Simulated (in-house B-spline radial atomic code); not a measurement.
Orbital energies and mean radii along the 97-electron series, configuration 1s2 2s2 2p6 3s2 3p6 3d10 4s2 4p6 4d10 4f14 5s2 5p6 5d10 5f5/2(6) 5f7/2(5) 6s2 6p6. The effective charge is n√(-2ε), a non-relativistic measure. Computed with a B-spline radial code for spherical atoms: Dirac-Hartree-Fock, jj configuration that fills j = l - 1/2 first, finite nuclei.

For ions that NIST doesn't list, the configuration is carried over from the isoelectronic series.

| ion | Z | energy of 6p1/2 (Eh) | mean radius of 6p1/2 (bohr) | energy of 5d3/2 (Eh) | mean radius of 5d3/2 (bohr) | energy of 5d5/2 (Eh) | mean radius of 5d5/2 (bohr) | energy of 6p3/2 (Eh) | mean radius of 6p3/2 (bohr) | effective charge of 6p1/2 |
| --- | --- | --- | --- | --- | --- | --- | --- | --- | --- | --- |
| Ds13+ | 110 | -11.343 | 0.97479 | -19.285 | 0.59332 | -18.065 | 0.61671 | -9.4693 | 1.1321 | 28.578 |
| Rg14+ | 111 | -12.461 | 0.94717 | -20.771 | 0.58204 | -19.481 | 0.60522 | -10.409 | 1.1014 | 29.953 |
| Cn15+ | 112 | -13.624 | 0.92101 | -22.305 | 0.57117 | -20.942 | 0.59415 | -11.382 | 1.0726 | 31.32 |
| Fl17+ | 114 | -16.091 | 0.8725 | -25.516 | 0.55056 | -23.999 | 0.57318 | -13.428 | 1.0199 | 34.038 |
| Mc18+ | 115 | -17.396 | 0.84994 | -27.192 | 0.54079 | -25.593 | 0.56324 | -14.5 | 0.99576 | 35.391 |
| Lv19+ | 116 | -18.749 | 0.82838 | -28.915 | 0.53136 | -27.231 | 0.55365 | -15.604 | 0.97286 | 36.741 |
| Ts20+ | 117 | -20.152 | 0.80774 | -30.685 | 0.52224 | -28.912 | 0.54439 | -16.74 | 0.95111 | 38.091 |
| Og21+ | 118 | -21.604 | 0.78795 | -32.501 | 0.51342 | -30.636 | 0.53544 | -17.909 | 0.93043 | 39.44 |

Task: How does the screening of 6p1/2 change?

Result: Z less the effective charge goes from 81.42 at Z = 110 to 78.56 at Z = 118.

Cost: 8 timed runs behind this needed 0.99 to 3.6 s of wall time each (median 1.6 s), on one thread (processor not recorded).
